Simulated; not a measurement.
Reactions of `[NH]=[W](=[NH])([F])[Cl]`.

Calculated with an electronic-structure code (gas phase, PBE0-D4/def2-TZVP geometries, no zero-point term in ΔE). CBS: MP2 limit from def2 TZ/QZ plus the TZ coupled-cluster correction, frozen cores. Functionals use def2-TZVPP. def2 core potentials past Kr. For Ge, In, Se, Ta, W outer-core shells are correlated without core-valence functions, which leaves a few kJ/mol of doubt a bond. Scalar relativity is left out up to krypton. One conformer a species, not always the lowest.

| reaction | PBE0-D4 (kJ/mol) |
| --- | --- |
| `[NH]=[W](=[NH])([F])[Cl]` + `BN[SiH](C)C` → `[CH3][W](=[NH])(=[NH])[F]` + `BN[SiH](C)Cl` | 24 |
| `[NH]=[W](=[NH])([F])[Cl]` + `C[SiH2]C(F)Cl` → `[NH]=[W](=[NH])([F])[F]` + `C[SiH2]C(Cl)Cl` | -10 |
| `[NH]=[W](=[NH])([F])[Cl]` + `[CH3][In]([F])[Cl]` → `[CH3][W](=[NH])(=[NH])[Cl]` + `[F][In]([F])[Cl]` | 92 |
| `[NH]=[W](=[NH])([F])[Cl]` + `C[O][Ge]([F])([Cl])[SeH]` → `C[O][W](=[NH])(=[NH])[Cl]` + `[F][Ge]([F])([Cl])[SeH]` | -3 |
| `[NH]=[W](=[NH])([F])[Cl]` + `N=C(O)Cl` → `[NH]=[W](=[NH])([OH])[Cl]` + `N=C(F)Cl` | 60 |
| `[NH]=[W](=[NH])([F])[Cl]` + `[CH3][Ta](=[S])([Cl])[Cl]` → `[NH]=[W](=[NH])([Cl])[Cl]` + `[CH3][Ta]([F])(=[S])[Cl]` | -19 |
| `[NH]=[W](=[NH])([F])[Cl]` + `CO[Si](C)(N)O` → `[NH]=[W](=[NH])([NH2])[F]` + `CO[Si](C)(O)Cl` | 0 |

Task: Give the CCSD(T)/CBS values in the same order. (An estimate is asked.)

Result: The calculation gave: 20, -12, 81, -2, 57, -19, 2 kJ/mol.

Largest T1 diagnostic: 0.020, for `[NH]=[W](=[NH])([F])[F]`.

Wall-clock times of runs on species here (4 to 15 atoms): PBE0-D4/def2-TZVPP single point (22 runs), 1.4 to 11 s each on 2 to 4 threads, plus one NVIDIA H100 GPU for 4 of the runs; CCSD(T)/def2-TZVPP single point (22 runs), 8.5 s to 12 min each on 2 to 4 threads, plus one NVIDIA H100 GPU for 4 of the runs. They ran on various AMD EPYC and Arm Neoverse processors (where recorded). Some hosts and some GPUs were shared, and the program was a development build.
